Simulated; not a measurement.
Results of a calculation; reference values are marked as such.
All-electron atom: Tm II in [Kr] 4d10 4f13 5s1 5p6 6s1 6p1 (not the ground configuration).

Code: a radial shooting solver on a logarithmic mesh with Libxc functionals. Model: scalar-relativistic Kohn-Sham, exchange-only B88, spin-polarised, spherical densities, point nucleus; open shells are filled with parallel spins first (spin-orbit coupling, left out, can overturn this in heavy ions).

Energy parts (eV):
total: -369052.70
kinetic: 401295.24
electron-nucleus: -906385.85
Hartree: 143708.78
exchange: -7670.87

Orbitals (lengths in bohr, moments of r in powers of bohr; <r^-3> diverges for s and p1/2):
orbital	occ.	eigenvalue (eV)	<r^-3>
1s up	1	-59312.32	-
1s down	1	-59312.18	-
2s up	1	-10017.84	-
2s down	1	-10017.74	-
2p up	3	-8846.328	15140
2p down	3	-8846.231	15140
3s up	1	-2261.197	-
3s down	1	-2260.670	-
3p up	3	-1906.543	3281
3p down	3	-1906.013	3282
3d up	5	-1468.851	433.4
3d down	5	-1468.426	433.5
4s up	1	-456.1460	-
4s down	1	-455.0356	-
4p up	3	-339.6982	741.6
4p down	3	-338.5773	741.7
4d up	5	-185.1545	82.21
4d down	5	-183.9697	82.29
5s up	1	-66.9307	-
5s down	0	-65.2173	-
5p up	3	-39.6975	95.99
5p down	3	-38.1379	94.87
4f up	7	-16.6254	11.57
4f down	6	-15.2407	11.64
6s up	1	-11.6959	-
5d up	0	-10.2872	4.084
6s down	0	-9.2098	-
5d down	0	-8.5108	4.394
6p up	1	-7.2864	9.636
7s up	0	-3.5214	-

The highest occupied level is 6p up at -7.286 eV. The configuration is held as typed, so some empty levels lie below it. Summed over all electrons, <r^2> = 65.44 bohr^2, which gives a Langevin (diamagnetic) susceptibility term of -51.8 x 10^-6 cm^3/mol. Spin moment in Bohr magnetons: 4.

The run behind this needed 0.34 s of wall time on one thread (processor not recorded).
